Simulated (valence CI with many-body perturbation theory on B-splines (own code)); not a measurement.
# Forbidden lines of Lv35+

Method: relativistic CI+MBPT: three valence electrons over a frozen Dirac-Fock core [Xe] 4f14 5d10, a basis of 7 s, 7 p, 7 d, 7 f, 4 g, 2 h functions for each j, with the one-electron correlation potential Σ1 (screened to all orders), the two-electron term Σ2, the three-electron term Σ3, Breit, model QED; selected single and double excitations, second order for the rest, scaled by the run's own slope (own B-spline code, finite nucleus).

The last digits are not significant, and no measured levels were compared; by estimate large intervals hold to a few tenths of a per cent, small ones and those within an open d or f shell to about a per cent. Excitations out of the core, of the other parity, are not computed and may begin above about 176 eV (a cautious bound); beyond it only levels of the ground parity were kept, without lifetimes. The start configuration was taken from a lighter ion of the sequence.

Lines 51 to 100 of 120 in falling wavelength, among levels below 1422900 cm⁻¹, chosen from the decays that carry over 1 % of a level's rate. Wavelengths and rates use the calculated energies. S is in atomic units (e²a₀⁴ for E2 and M2, e²a₀⁶ for E3), for M1 in squared Bohr magnetons. Weak lines are less certain than strong ones. Lines between different terms over intervals too small for the method are left out, as are lines whose strength nearly cancels.

Levels are named by their leading jj configuration (3d3/2^4 stands for four electrons in 3d with j = 3/2), which in mixed levels can hold well under half, so a name can repeat and another be missing. Letters in brackets count levels of one name in rising energy.

| λ vac (Å) | Upper | Lower | Type | A (s⁻¹) | S (a.u.) |
| --- | --- | --- | --- | --- | --- |
| 1190 | (5f7/2^3) J=15/2 | (5f5/2 5f7/2^2) J=15/2 | M1 | 7.48e+03 | 7.47e+00 |
| 1181 | (5f5/2^2 5f7/2) J=5/2 [b] | (5f5/2^3) J=5/2 | M1 | 6.20e+03 | 2.28e+00 |
| 1170 | (5f5/2^2 5f7/2) J=3/2 [b] | (5f5/2^3) J=5/2 | M1 | 3.56e+03 | 8.46e-01 |
| 1155 | (5f5/2 5f7/2^2) J=11/2 [b] | (5f5/2^2 5f7/2) J=11/2 [b] | M1 | 7.06e+03 | 4.84e+00 |
| 1143 | (5f5/2 5f7/2^2) J=1/2 | (5f5/2^2 5f7/2) J=3/2 [b] | M1 | 1.09e+04 | 1.20e+00 |
| 1141 | (5f5/2 5f7/2^2) J=1/2 | (5f5/2^2 5f7/2) J=1/2 | M1 | 1.38e+03 | 1.52e-01 |
| 1124 | (5f5/2 5f7/2^2) J=7/2 [a] | (5f5/2^2 5f7/2) J=7/2 [a] | M1 | 4.25e+03 | 1.79e+00 |
| 1119 | (5f5/2 5f7/2^2) J=5/2 [a] | (5f5/2^2 5f7/2) J=7/2 [b] | M1 | 2.29e+03 | 7.13e-01 |
| 1115 | (5f5/2 5f7/2^2) J=15/2 | (5f5/2^2 5f7/2) J=13/2 | M1 | 6.95e+03 | 5.72e+00 |
| 1114 | (5f5/2 5f7/2^2) J=13/2 [b] | (5f5/2^2 5f7/2) J=11/2 [b] | M1 | 3.25e+03 | 2.33e+00 |
| 1113 | (5f5/2 5f7/2^2) J=9/2 [b] | (5f5/2^2 5f7/2) J=7/2 [b] | M1 | 1.36e+04 | 6.97e+00 |
| 1107 | (5f5/2 5f7/2^2) J=11/2 [a] | (5f5/2^2 5f7/2) J=13/2 | M1 | 9.29e+02 | 5.61e-01 |
| 1091 | (5f5/2 5f7/2^2) J=7/2 [a] | (5f5/2^2 5f7/2) J=5/2 [a] | M1 | 1.25e+04 | 4.81e+00 |
| 1084 | (5f5/2 5f7/2^2) J=5/2 [c] | (5f5/2 5f7/2^2) J=3/2 [a] | M1 | 2.82e+02 | 7.98e-02 |
| 1064 | (5f5/2 5f7/2^2) J=3/2 [a] | (5f5/2^2 5f7/2) J=3/2 [a] | M1 | 1.75e+04 | 3.12e+00 |
| 1056 | (5f5/2 5f7/2^2) J=3/2 [a] | (5f5/2^2 5f7/2) J=5/2 [a] | M1 | 2.60e+03 | 4.54e-01 |
| 1039 | (5f5/2 5f7/2^2) J=3/2 [b] | (5f5/2^2 5f7/2) J=3/2 [b] | M1 | 5.77e+03 | 9.59e-01 |
| 1038 | (5f5/2 5f7/2^2) J=9/2 [a] | (5f5/2^2 5f7/2) J=9/2 [a] | M1 | 1.53e+04 | 6.33e+00 |
| 1037 | (5f5/2 5f7/2^2) J=3/2 [b] | (5f5/2^2 5f7/2) J=1/2 | M1 | 1.15e+04 | 1.90e+00 |
| 1032 | (5f5/2 5f7/2^2) J=13/2 [a] | (5f5/2^2 5f7/2) J=11/2 [a] | M1 | 2.56e+04 | 1.46e+01 |
| 1030 | (5f5/2 5f7/2^2) J=3/2 [b] | (5f5/2^2 5f7/2) J=5/2 [b] | M1 | 3.28e+03 | 5.32e-01 |
| 1002 | (5f5/2^2 5f7/2) J=9/2 [a] | (5f5/2^3) J=9/2 | M1 | 1.05e+04 | 3.92e+00 |
| 995.2 | (5f5/2 5f7/2^2) J=13/2 [b] | (5f5/2^2 5f7/2) J=15/2 | M1 | 1.09e+03 | 5.59e-01 |
| 983.5 | (5f5/2 5f7/2^2) J=5/2 [b] | (5f5/2^2 5f7/2) J=3/2 [b] | M1 | 5.41e+03 | 1.14e+00 |
| 981.1 | (5f5/2 5f7/2^2) J=7/2 [a] | (5f5/2^2 5f7/2) J=9/2 [a] | M1 | 3.14e+02 | 8.80e-02 |
| 980.9 | (5f5/2 5f7/2^2) J=11/2 [a] | (5f5/2^2 5f7/2) J=9/2 [a] | M1 | 8.78e+03 | 3.69e+00 |
| 979.8 | (5f5/2 5f7/2^2) J=5/2 [a] | (5f5/2^2 5f7/2) J=7/2 [a] | M1 | 3.60e+03 | 7.54e-01 |
| 975.8 | (5f5/2 5f7/2^2) J=5/2 [b] | (5f5/2^2 5f7/2) J=5/2 [b] | M1 | 1.19e+04 | 2.46e+00 |
| 975.7 | (5f5/2 5f7/2^2) J=9/2 [b] | (5f5/2^2 5f7/2) J=7/2 [a] | M1 | 1.87e+03 | 6.44e-01 |
| 961.5 | (5f5/2 5f7/2^2) J=5/2 [a] | (5f5/2^2 5f7/2) J=3/2 [a] | M1 | 4.77e+03 | 9.43e-01 |
| 957.7 | (5f7/2^3) J=15/2 | (5f5/2 5f7/2^2) J=13/2 [a] | M1 | 2.07e+04 | 1.08e+01 |
| 957.5 | (5f5/2^2 5f7/2) J=5/2 [b] | (5f5/2^3) J=3/2 | M1 | 4.57e+03 | 8.93e-01 |
| 955.1 | (5f5/2 5f7/2^2) J=5/2 [a] | (5f5/2^2 5f7/2) J=5/2 [a] | M1 | 1.60e+03 | 3.11e-01 |
| 953.5 | (5f5/2 5f7/2^2) J=17/2 | (5f5/2^2 5f7/2) J=15/2 | M1 | 7.01e+03 | 4.06e+00 |
| 951.6 | (5f5/2^2 5f7/2) J=1/2 | (5f5/2^3) J=3/2 | M1 | 8.05e+03 | 5.15e-01 |
| 950.2 | (5f5/2^2 5f7/2) J=3/2 [b] | (5f5/2^3) J=3/2 | M1 | 1.33e+02 | 1.69e-02 |
| 941.0 | (5f5/2 5f7/2^2) J=5/2 [c] | (5f5/2^2 5f7/2) J=7/2 [c] | M1 | 9.51e+03 | 1.76e+00 |
| 927.8 | (5f5/2 5f7/2^2) J=9/2 [c] | (5f5/2^2 5f7/2) J=9/2 [b] | M1 | 3.07e+03 | 9.09e-01 |
| 903.3 | (5f5/2 5f7/2^2) J=5/2 [b] | (5f5/2^2 5f7/2) J=7/2 [b] | M1 | 4.63e+03 | 7.59e-01 |
| 899.4 | (5f5/2 5f7/2^2) J=1/2 | (5f5/2^2 5f7/2) J=3/2 [a] | M1 | 1.01e+03 | 5.47e-02 |
| 897.9 | (5f5/2 5f7/2^2) J=7/2 [b] | (5f5/2^2 5f7/2) J=5/2 [b] | M1 | 1.05e+04 | 2.26e+00 |
| 892.1 | (5f5/2 5f7/2^2) J=11/2 [b] | (5f5/2^2 5f7/2) J=13/2 | M1 | 1.17e+03 | 3.70e-01 |
| 890.7 | (5f5/2 5f7/2^2) J=9/2 [a] | (5f5/2^2 5f7/2) J=11/2 [a] | M1 | 2.57e+03 | 6.74e-01 |
| 887.2 | (5f5/2^2 5f7/2) J=7/2 [a] | (5f5/2^3) J=9/2 | M1 | 2.55e+03 | 5.28e-01 |
| 867.7 | (5f5/2 5f7/2^2) J=13/2 [b] | (5f5/2^2 5f7/2) J=13/2 | M1 | 3.24e+03 | 1.10e+00 |
| 850.7 | (5f5/2 5f7/2^2) J=7/2 [c] | (5f5/2^2 5f7/2) J=9/2 [b] | M1 | 6.82e+03 | 1.25e+00 |
| 848.2 | (5f5/2 5f7/2^2) J=11/2 [a] | (5f5/2^2 5f7/2) J=11/2 [a] | M1 | 3.09e+03 | 8.40e-01 |
| 843.8 | (5f5/2 5f7/2^2) J=9/2 [c] | (5f5/2^2 5f7/2) J=11/2 [b] | M1 | 4.14e+03 | 9.21e-01 |
| 836.2 | (5f5/2 5f7/2^2) J=7/2 [b] | (5f5/2^2 5f7/2) J=7/2 [b] | M1 | 1.03e+03 | 1.78e-01 |
| 829.0 | (5f5/2 5f7/2^2) J=3/2 [b] | (5f5/2^2 5f7/2) J=5/2 [a] | M1 | 3.95e+03 | 3.34e-01 |

Time and hardware: the calculation behind this took 1.8 min on one thread of Intel Xeon at 2.3 GHz. The host was shared with other jobs.
